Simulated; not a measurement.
Coupled-cluster diagnostics for Ca2Si⁻.

Geometry of the doublet (B3LYP-D4/def2-TZVPD):

Cartesian coordinates in Å:
```
Ca 0.051 1.768 0.811
Ca 1.170 -1.177 -1.015
Si -1.222 -0.591 0.204
```

Correlated methods freeze 15 core orbitals; core or outer-core shells of Ca are correlated, in sets that lack core-valence functions. In CCSD on the charge -1 doublet the largest single amplitude is 0.25, so its Hartree–Fock determinant may place the open shell otherwise than the density functionals do. At PBE0-D4/def2-TZVPD a triplet of charge 0 lies 0.19 eV below the restricted singlet at the same geometry. The structure comes from a short search, and lower isomers may exist.

Geometry of the charge -1 quartet (B3LYP-D4/def2-TZVPD):

```csv
atom,x (Å),y (Å),z (Å)
Ca1,0.7081,2.0852,-0.7884
Ca2,-1.0270,-2.0630,-0.4004
Si3,0.3189,-0.0222,1.1888
```

(1) Estimate the CCSD(T) correlation energy, the shares of MP2 and (T), T1 and the reference's ⟨S²⟩ for: charge -1, doublet, own geometry in def2-TZVPPD; charge -1, quartet, own geometry in def2-TZVPPD; charge 0, singlet, vertical in def2-TZVPPD; and the rough time on 4 threads of Arm Neoverse V1 on a shared host.

Answers

(1) 
| state | basis | correlation (eV) | MP2 share (%) | (T) share (%) | T1 | ⟨S²⟩ (pure) | wall time | remarks |
| --- | --- | --- | --- | --- | --- | --- | --- | --- |
| charge -1, doublet, own geometry | def2-TZVPPD | -15.390 | 85.1 | 3.8 | 0.084 | 2.31 (0.75) | 19 s | flagged by the program, large T1 (0.084), spin-contaminated (⟨S²⟩ 2.31) |
| charge -1, quartet, own geometry | def2-TZVPPD | -15.423 | 85.4 | 3.8 | 0.059 | 4.28 (3.75) | 11 s | large T1 (0.059), spin-contaminated (⟨S²⟩ 4.28) |
| charge 0, singlet, vertical | def2-TZVPPD | -16.582 | 88.8 | 4.9 | 0.044 | 0.00 (0.00) | 7 s | large T1 (0.044), restricted SCF unstable |
Customary marks for T1 are 0.02 (closed shells), 0.045 (open shells) and about 0.05 (3d metals). T1 exceeds 0.02 in 3 of 3 rows and 0.045 in 2; the higher it lies, the less the single-reference result can be trusted.
